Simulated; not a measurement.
The gradient vanishes at this geometry of Al2H4O3, reached from a start meant as Al2H4O3.

```xyz
9

O     -1.2317     2.4321    -0.8464
Al    -0.3293     1.0810    -0.3700
O     -0.2726    -1.2315     0.7664
O     -1.3169    -0.2482     0.4058
Al     1.5571    -0.5477     0.0817
H     -2.1677     2.6040    -0.7350
H     -0.6148    -2.0381     0.3512
H      1.9001    -1.6452    -1.0164
H      2.4758    -0.4064     1.3629
```
Charge 0, spin multiplicity 1.

Task: A frequency calculation with B3LYP (VWN5)/def2-TZVP, restricted follows. What does it show?

Result: Minimum. Modes (cm⁻¹): 126, 142, 152, 253, 283, 335 (the lowest ones). Another start of this set ends 143.2 kcal/mol lower at this level (the intended structure, SMILES [OH][Al]([OH])[O][AlH2]; Cs).
